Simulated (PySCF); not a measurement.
C2H7BFN, SMILES CB(NC)F. Atoms are numbered in the order given.

```xyz
12

B     -0.0576    -0.5073     0.0000
F     -1.4075    -0.4238     0.0000
C      0.6091    -1.9343     0.0000
H      1.7100    -1.9124     0.0000
H      0.2785    -2.5090    -0.8824
H      0.2785    -2.5090     0.8824
N      0.6692     0.6912     0.0000
C      0.1267     2.0354     0.0000
H      1.6815     0.6382     0.0000
H      0.4389     2.6072    -0.8919
H      0.4389     2.6072     0.8919
H     -0.9703     1.9832     0.0000
```

The structure is a stationary point at B3LYP-D3(BJ)/def2-SVP. This is a generated structure with no PubChem entry under its InChIKey; it may be hypothetical. The values are those of a single conformer.

Two levels are set side by side: PBE/pcSseg-1 (PySCF) and PBE0/pcSseg-1 (PySCF). GIAO shifts against BF3 (¹¹B), CFCl3 (¹⁹F), NH3 (¹⁵N), TMS (¹H), TMS (¹³C) at the same level; non-relativistic, no solvent, atoms listed together averaged. Differences are taken from unrounded values.

| quantity | PBE0 | PBE | PBE minus PBE0 |
|---|---|---|---|
| δ(¹¹B) of B1 (ppm) | 20.1 | 19.4 | -0.7 |
| δ(¹⁹F) of F2 (ppm) | -122.4 | -138.9 | -16.5 |
| δ(¹³C) of C3 (ppm) | 1.5 | 0.9 | -0.6 |
| δ(¹⁵N) of N7 (ppm) | 95.0 | 103.3 | 8.3 |
| δ(¹³C) of C8 (ppm) | 30.4 | 31.2 | 0.7 |
| δ(¹H) of H9 (ppm) | 2.92 | 3.01 | 0.09 |

Rough cost on one machine, each run with all the roots and properties that it gave: PBE0 against PBE within a factor of 2.
